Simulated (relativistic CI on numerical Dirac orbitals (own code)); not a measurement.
**Lv LXXXII: q coefficients and field-shift factors**

Method of calculation: Dirac-Coulomb-Breit CI, KLI orbitals optimised for each configuration, derivatives by finite differences, unscaled Slater integrals, QED left out (own radial code, finite nucleus).

CI space (outside the closed core [Ar] 3d10): 4s²4p⁵, 4s²4p⁴4d, 4s4p⁶, 4s²4p³4d², 4s²4p⁴4f, 4s4p⁵4d, 4s²4p³4f², 4s4p⁵4f. Levels of other configurations are missing.

With x = (α/α₀)² − 1 an excitation energy changes as ω = ω₀ + qx; K = 2q/ω₀ is the relative enhancement. Terms are leading LS components, so labels can repeat. The field-shift factor is F = δν/δ⟨r²⟩ for the transition from the lowest level.

Lowest level 4s²4p⁵ ²P°3/2.

| Level | ω₀ (cm⁻¹) | q (cm⁻¹) | K | F (GHz/fm²) |
| --- | --- | --- | --- | --- |
| 4s²4p⁴4d ²D3/2 | 2552370 | 241900 | 0.19 | 844 |
| 4s²4p⁴4d ⁴D5/2 | 2610233 | 250300 | 0.192 | 846 |
| 4s²4p⁴4d ⁴P1/2 | 2616056 | 250500 | 0.192 | 805 |
| 4s²4p⁴4d ²F7/2 | 2621747 | 238700 | 0.182 | 833 |
| 4s²4p⁴4d ²D3/2 | 2764726 | 252800 | 0.183 | 857 |
| 4s²4p⁴4d ²F7/2 | 4155084 | 1.929e+06 | 0.928 | 1480 |
| 4s²4p⁴4d ⁴F9/2 | 4166036 | 1.927e+06 | 0.925 | 1470 |
| 4s²4p⁴4d ²P1/2 | 4253681 | 1.947e+06 | 0.915 | 1350 |
| 4s²4p⁴4d ²D5/2 | 4375766 | 1.937e+06 | 0.885 | 1520 |
| 4s²4p⁴4d ²P3/2 | 4473033 | 1.954e+06 | 0.874 | 1490 |
| 4s²4p⁴4d ²D5/2 | 4525016 | 1.959e+06 | 0.866 | 1450 |
| 4s²4p³4d² ⁴F°3/2 | 5152924 | 524000 | 0.203 | 1560 |
| 4s²4p³4d² ²F°5/2 | 5213714 | 530800 | 0.204 | 1540 |

At this charge energies of transitions that change n are usually good to better than 1 %, and those within a shell (Δn = 0) to a few per cent.
